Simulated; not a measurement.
Results of a calculation; reference values are marked as such.
Bi, 83 electrons, occupied as [Xe] 4f14 5d10 6s1.75 6p3 7s0.25 (fractional occupations, a model configuration).

Code: a radial shooting solver on a logarithmic mesh with Libxc functionals. Model: scalar-relativistic Kohn-Sham, LDA (Slater exchange, VWN5 correlation), spin-unpolarised, spherical densities, finite nucleus; Fermi nuclear charge, rms radius 5.5211 fm.

Energy parts (eV):
part                       energy
total                  -585391.42
kinetic                 663282.91
electron-nucleus      -1462941.65
Hartree                 224690.68
exchange-correlation    -10423.36

Orbitals (lengths in bohr, moments of r in powers of bohr; r(max) is where P^2 peaks; r(90%) holds 90 % of the orbital's charge):
| orbital | occ. | eigenvalue (eV) | r(max) | <1/r> | r(90%) | <r^4> |
|---|---|---|---|---|---|---|
| 1s | 2 | -90548.08 | 0.009671 | 103.1 | 0.0290 | 3.337e-07 |
| 2s | 2 | -16273.18 | 0.05624 | 24.24 | 0.104 | 0.00004790 |
| 2p | 6 | -13932.82 | 0.04692 | 21.22 | 0.0989 | 0.00004001 |
| 3s | 2 | -3928.981 | 0.1586 | 8.980 | 0.252 | 0.001716 |
| 3p | 6 | -3259.995 | 0.1589 | 8.106 | 0.260 | 0.001922 |
| 3d | 10 | -2585.167 | 0.1294 | 7.602 | 0.244 | 0.001475 |
| 4s | 2 | -902.0316 | 0.3560 | 3.877 | 0.541 | 0.03717 |
| 4p | 6 | -682.6580 | 0.3761 | 3.479 | 0.583 | 0.05005 |
| 4d | 10 | -431.3221 | 0.3816 | 3.131 | 0.629 | 0.06669 |
| 4f | 14 | -154.3647 | 0.3415 | 2.745 | 0.698 | 0.1040 |
| 5s | 2 | -159.2812 | 0.7699 | 1.649 | 1.18 | 0.8550 |
| 5p | 6 | -97.3586 | 0.8593 | 1.413 | 1.36 | 1.517 |
| 5d | 10 | -28.5476 | 1.033 | 1.065 | 1.86 | 5.259 |
| 6s | 1.75 | -15.8524 | 1.859 | 0.5973 | 3.14 | 42.18 |
| 6p | 3 | -5.6328 | 2.415 | 0.4278 | 4.49 | 177.3 |
| 7s | 0.25 | -1.1572 | 5.915 | 0.1737 | 10.8 | 5838 |

The highest occupied level is 7s at -1.157 eV. The electron density at the nucleus is 3.199e+06 e/bohr^3 (large components only). Summed over all electrons, <r^2> = 87.18 bohr^2, which gives a Langevin (diamagnetic) susceptibility term of -69.1 x 10^-6 cm^3/mol. The density falls to 0.001 e/bohr^3 at r = 4.79 bohr.

The calculation behind this took 0.17 s on one thread (processor not recorded).
